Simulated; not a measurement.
Species: Th XL. Configuration: [Kr] 4d10 4f5 (the NIST ground configuration).

Method: Dirac Kohn-Sham, PBE, spin-unpolarised, spherical densities, point nucleus; open shells are shared between the two j in proportion to 2j + 1; computed with a radial shooting solver on a logarithmic mesh with Libxc functionals.

Energy parts (Ry):
total: -51321.1582
kinetic: 62587.5553
electron-nucleus: -126147.3836
Hartree: 13032.6327
exchange-correlation: -793.9626

Orbitals (lengths in bohr, moments of r in powers of bohr; r(max) is where P^2 peaks; r(90%) holds 90 % of the orbital's charge):
orbital     occ.  eigenvalue (Ry)    r(max)  r(90%)       <r^4>  small-component weight
1s1/2          2        -8184.820  0.008434  0.0260   2.195e-07                1.21e-01
2s1/2          2        -1607.944   0.05015  0.0923  0.00003012                2.84e-02
2p1/2          2        -1553.201   0.03601  0.0801  0.00001736                2.86e-02
2p3/2          4        -1300.664   0.04469  0.0933  0.00003168                2.43e-02
3s1/2          2        -486.0056    0.1412   0.223    0.001053                9.81e-03
3p1/2          2        -461.4169    0.1309   0.215   0.0008965                9.74e-03
3p3/2          4        -403.0181    0.1481   0.239    0.001378                8.54e-03
3d3/2          4        -364.1978    0.1141   0.214   0.0008731                8.40e-03
3d5/2          6        -352.2034    0.1187   0.221   0.0009877                8.09e-03
4s1/2          2        -196.6225    0.3083   0.453     0.01833                3.87e-03
4p1/2          2        -185.6265    0.3037   0.454     0.01824                3.78e-03
4p3/2          4        -168.6650    0.3339   0.494     0.02575                3.36e-03
4d3/2          4        -151.3064    0.3189   0.492     0.02473                3.19e-03
4d5/2          6        -147.9601    0.3272   0.503     0.02707                3.08e-03
4f5/2    2.14286        -126.2318    0.2703   0.478     0.02151                2.79e-03
4f7/2    2.85714        -125.2671    0.2737   0.483     0.02235                2.75e-03

The highest occupied level is 4f7/2 at -1704.3 eV. For comparison, the ionisation energy in NIST's Atomic Spectra Database is 1760 eV (theoretical). In exact Kohn-Sham theory the highest level is minus the ionisation energy, but local and semilocal functionals leave it too shallow, through self-interaction and a potential that decays too fast; potentials with the right tail come closer. Summed over all electrons, <r^2> = 3.387 bohr^2, which gives a Langevin (diamagnetic) susceptibility term of -2.68 x 10^-6 cm^3/mol. The density falls to 0.001 e/bohr^3 at r = 1.00 bohr.

Beside tabulated values, note that spin-unpolarised runs miss the spin-polarisation part of the exchange energy of open shells.

Run time: the run behind this took 0.12 s of wall time on one thread (processor not recorded).
